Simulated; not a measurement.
Calculated with an electronic-structure code (gas phase, PBE0-D4/def2-TZVP geometries, no zero-point term in ΔE). CCSD(T)/CBS is the MP2 limit (def2-TZVPP, def2-QZVPP) plus CCSD(T) − MP2 in def2-TZVPP, frozen cores. One conformer a species, not always the lowest.

`C=C([SiH3])[SiH3]` + `OB(O)O[SiH3]` → `OB(O[SiH3])O[SiH3]` + `C=C[SiH3]`  (ligand exchange at the Si–C bond)

```tsv
species	CCSD(T)/CBS(def2) energy (Eh)
`C=C([SiH3])[SiH3]`	-659.04239
`OB(O)O[SiH3]`	-542.60798
`OB(O[SiH3])O[SiH3]`	-832.91694
`C=C[SiH3]`	-368.76077
```

(1) Work out ΔE.

Largest T1 diagnostic among the species: 0.012.

Answers

(1) ΔE = (-832.91694) + (-368.76077) − (-659.04239) − (-542.60798) = -0.02734 Eh = -0.74 eV.

In def2-TZVPP, CCSD(T) changes the Hartree–Fock value by +0.21 eV (the triples alone add +0.04 eV) and MP2 changes it by +0.23 eV. From PBE to PBE0 (25 % exact exchange), in def2-TZVPP and without D4, ΔE moves by −0.05 eV.

Wall-clock times of runs on species here: PBE0-D4/def2-TZVP vibrational analysis (2 runs), 65 s to 1.9 min each. They ran on 2 to 4 threads of Arm Neoverse V1 (where recorded). Some shared hosts; development build.
